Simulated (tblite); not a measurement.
Compound: C₃H₁₃N₂Si₂ (doublet state).
SMILES with atom numbers: `[CH3:1][NH:2][SiH:3][CH2:4][CH2:5][SiH2:6][NH2:7]` (hydrogens: H8, H9, H10 on C1; H11 on N2; H12 on Si3; H13, H14 on C4; H15, H16 on C5; H17, H18 on Si6; H19, H20 on N7)

The geometry is computed with GFN2-xTB (gas phase). This method treats the open shell by occupation alone, without spin polarisation.

**Question.** What internal coordinates does the optimisation give?

**Answer.** 
```
          bond  length (Å)   order
         C1–N2       1.440  single
        N2–Si3       1.738  single
        Si3–C4       1.902  single
         C4–C5       1.526  single
        C5–Si6       1.898  single
        Si6–N7       1.722  single
         C1–H8       1.097  single
 C1–H9, C1–H10       1.090  single
        N2–H11       1.009  single
       Si3–H12       1.473  single
C4–H13, C4–H14       1.094  single
C5–H15, C5–H16       1.093  single
       Si6–H17       1.477  single
       Si6–H18       1.466  single
N7–H19, N7–H20       1.007  single
```

Bonds in one row agree within 0.01 Å and their mean is given. Orders are formal, as drawn. A selection of angles:
```
      angle  degrees
   N2–C1–H8    112.8
   N2–C1–H9    110.2
   H8–C1–H9    108.2
  C1–N2–Si3    123.7
  C1–N2–H11    111.4
 Si3–N2–H11    116.7
  N2–Si3–C4    107.8
 N2–Si3–H12    101.7
 C4–Si3–H12    112.4
  Si3–C4–C5    112.9
 Si3–C4–H13    107.8
 Si3–C4–H14    111.2
  C5–C4–H13    109.3
 H13–C4–H14    106.4
  C4–C5–Si6    114.9
  C4–C5–H15    109.2
 Si6–C5–H15    110.1
 Si6–C5–H16    107.7
 H15–C5–H16    105.9
  C5–Si6–N7    108.5
 C5–Si6–H17    107.6
 C5–Si6–H18    111.7
 N7–Si6–H17    114.9
 N7–Si6–H18    105.5
H17–Si6–H18    108.8
 Si6–N7–H19    118.9
 H19–N7–H20    110.1
```

Torsions: C1–N2–Si3–C4 -56° (synclinal); N2–Si3–C4–C5 -164° (antiperiplanar); Si3–C4–C5–Si6 -71° (synclinal); C4–C5–Si6–N7 66° (synclinal). The mirror-image conformer, all signs reversed, is as good.

Si6 (silicon bonded to C, N and 2 H) is distorted tetrahedral (angles from 105.5° to 114.9°). Of the pairs four or more bonds apart, Si3···N7 is among the closest relative to their van der Waals radii: 3.31 Å, 91 % of the sum of Bondi's values. N2 (nitrogen bonded to C, Si and H) has angles 123.7°, 116.7° and 111.4°, sum 351.7°, 0.22 Å off the plane of its three neighbours. Si3 (silicon bonded to C, N and H) is pyramidal (angles 112.4°, 107.8° and 101.7°, sum 321.9°, 0.62 Å off the plane of its three neighbours). N7 (nitrogen bonded to Si and 2 H) has angles 119.7°, 118.9° and 110.1°, sum 348.7°, 0.23 Å off the plane of its three neighbours.

Point group: C1 (no symmetry element, even within 0.4 Å). Its lowest GFN2-xTB frequency is 11i cm⁻¹, too small to tell a flat minimum from a shallow saddle. Torsions: C1–N2–Si3–C4 -56°, N2–Si3–C4–C5 -164°, Si3–C4–C5–Si6 -71°, C4–C5–Si6–N7 66°, C5–Si6–N7–H -177° and 43°.

Time: 1.4 s wall. Hardware: one thread of an Arm Neoverse V2, on a shared host. These figures are those of the optimisation.
